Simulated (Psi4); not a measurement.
Psi4 was given this input for SeF4 in a distorted geometry, not its see-saw equilibrium structure: a square pyramid with selenium at the apex and one Se–F bond stretched by a factor of 1.3.
```
memory 2 GB

molecule {
0 1
  Se   -0.00203224    0.00254110    0.35944284
  F     0.96817789    1.31904607   -0.34335275
  F     1.72094988   -1.25993839   -0.53055657
  F    -0.96433922   -1.32384594   -0.33559484
  F    -1.31949995    0.96379711   -0.35377550
}

set basis 6-311g**

energy('cam-b3lyp')
print_variables()
```

What nuclear repulsion energy does CAM-B3LYP/6-311G** (Psi4) give?

436.2087 Eh

Predict the number of basis functions from CAM-B3LYP/6-311G**.

116

What total energy does CAM-B3LYP/6-311G** give?

-2800.9020 Eh

What is the computed dipole moment (CAM-B3LYP/6-311G**)?

4.12 D
